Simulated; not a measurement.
Calculated with an electronic-structure code (gas phase, PBE0-D4/def2-TZVP geometries, no zero-point term in ΔE). CCSD(T)/CBS adds triple-zeta CCSD(T) − MP2 to the extrapolated MP2 energy (def2 sets, frozen cores). DFT in def2-TZVPP. def2 core potentials past Kr. For Te outer-core shells are correlated without core-valence functions, which leaves a few kJ/mol of doubt a bond. One conformer a species, not always the lowest.

Consider the ligand exchange at a B–O bond: `[CH3][Al]([CH3])[O]B(O)O` + `CC[TeH]` → `CC[Te]B(O)O` + `[CH3][Al]([CH3])[OH]`.

```tsv
level	ΔE (kJ/mol)
PBE0	91.0
HF/CBS(def2)	128.9
```

(1) What does CCSD(T)/CBS give? (An estimate is asked.)

Largest T1 diagnostic among the species: 0.012.

Answers

(1) The program gave: +88.8 kJ/mol. The listed levels differ from it by 2.2, 40.1 kJ/mol.

From PBE to PBE0 (25 % exact exchange), in def2-TZVPP and without D4, ΔE moves by +8.7 kJ/mol. The D4 term adds −5.1 kJ/mol with B3LYP and −2.6 kJ/mol with PBE0; it sums over pairs of atoms, weighted by their polarisabilities, and B3LYP, whose exchange is more repulsive, gets the larger term. In def2-TZVPP, CCSD(T) changes the Hartree–Fock value by −34.7 kJ/mol (the triples alone add −6.4 kJ/mol) and MP2 changes it by −44.5 kJ/mol.

B3LYP here is the variant with VWN-RPA as its local correlation; programs differ in this.

CCSD(T)/CBS has its own doubt, a few kJ/mol and more with outer-core shells, so smaller differences from it don't rank the levels.

Wall-clock times of runs on species here (9 to 15 atoms): PBE0-D4/def2-TZVPP single point (4 runs), 2.2 to 6.5 s each on 2 threads, plus one NVIDIA H100 GPU for 2 of the runs; PBE0-D4/def2-TZVP vibrational analysis (2 runs), 2 to 4.7 min each on 2 threads. The processor was AMD EPYC 7R13 (where recorded). Some hosts and some GPUs were shared, so the times are rough. The program was a development build.
